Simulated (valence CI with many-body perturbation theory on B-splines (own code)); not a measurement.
**Rn55+ in brief**

Computed by relativistic CI+MBPT: three valence electrons over a frozen Dirac-Fock core [Ar] 3d10, a basis of 9 s, 9 p, 8 d, 6 f, 3 g, 1 h functions for each j, with the one-electron correlation potential Σ1 (screened to all orders), the two-electron term Σ2, the three-electron term Σ3, Breit, model QED; selected single and double excitations, second order for the rest, scaled by the run's own slope (own B-spline code, finite nucleus).

No measured spectrum was set against this ion. As an estimate, large intervals hold to a few tenths of a per cent, small ones and those within an open d or f shell to about a per cent.

Levels are named by their leading jj configuration (3d3/2^4 stands for four electrons in 3d with j = 3/2), which in mixed levels can hold well under half, so a name can repeat and another be missing.

Rates and lifetimes use the calculated energies. Strong lines usually hold to 10 to 20 %, long lifetimes can be off by a factor of two.

Task: What is the ground level?

Result: (4s^2 4p1/2) J=1/2, composition 100 % 4s2 4p 2P°, g = 0.655.

Task: How well does LS coupling describe the low levels?

Result: Among the lowest 20 levels the leading LS term, summed over configurations, holds 66 % on average. For single configurations the figures are 65 % in LS and 98 % in jj coupling. Terms mix most in the J = 3/2 level at 555.25 eV, where the leading one holds 33 %.

Task: Among levels below 787.33 eV, which E1 lines absorb most strongly from the ground level?

Result: to (4s^2 4d3/2) J=3/2 at 2.919 nm, f = 0.903; to (4s 4p1/2 4p3/2) J=3/2 at 3.474 nm, f = 0.469; to (4s 4p1/2 4p3/2) J=1/2 at 3.451 nm, f = 0.414.

Task: What is the ionisation energy?

Result: 3511.5 eV; NIST lists 3510 ± 5 eV (theoretical).

Task: What are the static dipole polarisabilities of the lowest levels?

Result: (4s^2 4p1/2) J=1/2 0.0134 bohr³, of which the core gives 0.000976.

The run behind this needed 31 s of wall time on one thread of Arm Neoverse V2. The host was shared, so the time is rough.
